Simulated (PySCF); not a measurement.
A PySCF script (with the pyscf-properties extension) for the NMR shieldings of `C1=[O+][GaH2-][O]C(C2CC2)=C1`, C6H9GaO2, on a GFN2-xTB geometry:

```python
import basis_set_exchange as bse
import numpy as np
from pyscf import gto, dft
from pyscf.prop import nmr

atoms = """
C     2.129668    1.190310   -1.024982
O     2.898435    0.540497   -0.245899
Ga    2.397462   -0.765935    1.075799
O     0.561685   -0.529971    0.600268
C     0.021891    0.238228   -0.266142
C    -1.444292    0.203140   -0.383722
C    -2.148850   -1.114963   -0.132178
C    -2.250255   -0.037020    0.877914
C     0.755221    1.101940   -1.094638
H     2.631165    1.893057   -1.704338
H     2.836530   -2.166704    0.624505
H     2.618210   -0.187996    2.481352
H    -1.862279    0.864440   -1.130210
H    -3.004690   -1.342552   -0.748482
H    -1.514956   -1.960413    0.090560
H    -3.176565    0.506576    0.980934
H    -1.685504   -0.143206    1.792383
H     0.228366    1.716890   -1.804779
"""
names = dict.fromkeys(["C", "O", "Ga", "H"], "pcSseg-1")
basis = {el: gto.basis.parse(bse.get_basis(n, elements=[el], fmt="nwchem")) for el, n in names.items()}
mol = gto.M(atom=atoms, basis=basis, charge=0, verbose=0)
mf = dft.RKS(mol, xc="PBE0")
mf.grids.level = 2
mf.grids.alignment = dft.numint.BLKSIZE   # the property module wants whole blocks of grid points
mf.conv_tol = 1e-9
mf.kernel()

calc = nmr.RKS(mf)   # GIAO
C = mf.mo_coeff
Co = C[:, mf.mo_occ > 0]
resp = mf.gen_response(singlet=True, hermi=2)
def vind(x):   # induced exchange potential for any number of trial vectors
    d = np.einsum("pi,xij,qj->xpq", C, 2 * x.reshape(-1, C.shape[1], Co.shape[1]), Co, optimize=True)
    return np.einsum("xpq,pi,qj->xij", resp(d - d.transpose(0, 2, 1)), C, Co, optimize=True).ravel()
mo1, _ = nmr.rhf.solve_mo1(calc, with_cphf=vind)
sigma = calc.kernel(mo1)
for i, s in enumerate(sigma):   # ppm
    w = np.linalg.eigvalsh((s + s.T) / 2)
    print("%2d %-2s iso %8.1f  s11 %8.1f  s22 %8.1f  s33 %8.1f" % (i, mol.atom_pure_symbol(i), w.mean(), *w))
```

Q: What does it print?

A: 
```
 0 C  iso     -0.3  s11    -99.6  s22     -6.7  s33    105.4
 1 O  iso     42.4  s11   -160.7  s22    -74.1  s33    362.0
 2 Ga iso   1487.6  s11   1301.3  s22   1377.2  s33   1784.2
 3 O  iso     60.1  s11   -146.2  s22    -37.2  s33    363.8
 4 C  iso    -18.6  s11   -117.3  s22    -50.3  s33    111.7
 5 C  iso    163.2  s11    123.6  s22    146.0  s33    220.1
 6 C  iso    171.2  s11    144.8  s22    173.4  s33    195.5
 7 C  iso    171.0  s11    144.2  s22    173.2  s33    195.6
 8 C  iso     80.4  s11    -30.8  s22    129.2  s33    142.8
 9 H  iso     23.5  s11     20.1  s22     24.7  s33     25.6
10 H  iso     26.9  s11     20.8  s22     22.0  s33     37.9
11 H  iso     26.9  s11     20.9  s22     22.0  s33     37.9
12 H  iso     30.2  s11     23.4  s22     29.1  s33     38.1
13 H  iso     30.7  s11     25.1  s22     26.2  s33     40.8
14 H  iso     30.3  s11     24.3  s22     28.9  s33     37.8
15 H  iso     30.7  s11     25.1  s22     26.2  s33     40.8
16 H  iso     30.4  s11     24.3  s22     28.9  s33     37.8
17 H  iso     25.9  s11     23.4  s22     24.7  s33     29.7
```

These numbers come from an equivalent density-fitted implementation of the same equations, which agrees with the script to about 0.01 ppm for H and up to a few tenths of a ppm for heavy atoms, so last digits may differ.

Relativistic effects, spin–orbit coupling among them, are left out; they matter for Ga and for the light atoms bonded to it.

Size and cost of the density-fitted run: 222 basis functions, 89 s wall time on 1 thread of an Arm Neoverse N1, shared host; peak memory 1.1 GiB.
